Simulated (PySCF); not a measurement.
# Correlation energy of Pa⁷³⁺ (protactinium, charge +73)

Starting occupation: [Ar]. Computed with PySCF 2.14 in an even-tempered Gaussian basis (17 s from 9.7 bohr⁻², ratio 2.6; 15 p from 13 bohr⁻², ratio 2.6; 5 d from 13 bohr⁻², ratio 2.8; 3 f from 190 bohr⁻², ratio 2.8), with X2C-1e with screened-nucleus spin-orbit coupling, Gaussian nucleus. Frozen: [Ne]; 8 electrons correlated; the 64 highest virtual spinors left out.

MP2 pair energies summed by pair of shells (mhartree):

```json
{"pair": "3p3/2-3p3/2", "energy": "-210.67", "share (%)": "45.2"}
{"pair": "3p1/2-3p3/2", "energy": "-157.65", "share (%)": "33.8"}
{"pair": "3p1/2-3p1/2", "energy": "-38.86", "share (%)": "8.3"}
{"pair": "3p3/2-3s1/2", "energy": "-27.32", "share (%)": "5.9"}
{"pair": "3p1/2-3s1/2", "energy": "-16.19", "share (%)": "3.5"}
{"pair": "3s1/2-3s1/2", "energy": "-15.13", "share (%)": "3.2"}
```

Total MP2 correlation energy: -465.82 mhartree.

The virtual space was cut to 54 spinors, which keep -449.53 of the -465.82 mhartree of MP2 correlation.

```json
{"level": "CCSD", "correlation energy (mhartree)": "-483.44"}
{"level": "(T)", "correlation energy (mhartree)": "-0.94"}
{"level": "CCSD(T)", "correlation energy (mhartree)": "-484.38"}
```

Diagnostics: T1 = 9.9e-05, largest double amplitude 0.028.

Question: Is a single reference adequate?

Answer: Yes: T1 lies below 0.03 and no double amplitude reaches 0.07.

The coupled-cluster values are those of the cut space; adding the MP2 remainder, -16.29 mhartree, estimates the full space.

At this charge the one-electron X2C treatment keeps the bare 1/r₁₂, with no two-electron picture change or Breit term. The effect here is smaller than on the frozen 1s shell.
